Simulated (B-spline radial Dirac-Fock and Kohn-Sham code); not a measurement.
Characteristic X-ray lines: Bk

System: atomic berkelium, [Rn] 5f10 7s1 (not the ground configuration).

The run's input, task.json:

```json
{"items": [{
  "Z": 97,
  "q": 0,
  "cfg": [[1, 0, 2], [2, 0, 2], [2, 1, 6], [3, 0, 2], [3, 1, 6], [3, 2, 10], [4, 0, 2], [4, 1, 6], [4, 2, 10], [4, 3, 14], [5, 0, 2], [5, 1, 6], [5, 2, 10], [5, 3, 10], [6, 0, 2], [6, 1, 6], [7, 0, 1]],
  "A": 247,
  "rrms": 5.8153,
  "do": ["binding"]
}]}
```

Run with: `python xray_run.py task.json out`

Calculated with an atomic code on a B-spline grid, using Dirac-Fock energy differences between relaxed states, corrected for Breit and QED terms. A line energy is the difference of two single-hole energies; the list is a selection of electric-dipole transitions between resolved j subshells. Correlation energy is missing from these numbers.

```tsv
line	energy (keV)	wavelength (Å)
K-N3	130.296	0.095156
K-N2	129.982	0.095386
K-M3	126.565	0.097961
K-M2	125.403	0.098869
K-L3	112.115	0.11059
K-L2	107.179	0.11568
L1-O3	25.016	0.49562
L2-O4	24.235	0.51159
L1-N3	24.012	0.51634
L1-N2	23.699	0.52317
L2-N4	23.411	0.52959
L2-N1	22.616	0.54822
L1-M3	20.282	0.61131
L2-M4	20.016	0.61943
L3-O5	19.310	0.64206
L1-M2	19.119	0.64848
L3-O1	19.030	0.65153
L3-N5	18.532	0.66903
L3-N4	18.475	0.67108
L2-M1	17.817	0.69587
L3-N1	17.680	0.70128
L3-M5	15.305	0.81007
L3-M4	15.080	0.82220
L3-M1	12.881	0.96254
M3-N5	4.0821	3.0373
M4-N6	3.8425	3.2267
M5-N7	3.6317	3.4140
M5-N6	3.6168	3.4280
M5-N3	2.8750	4.3125
M4-N2	2.7870	4.4487
```
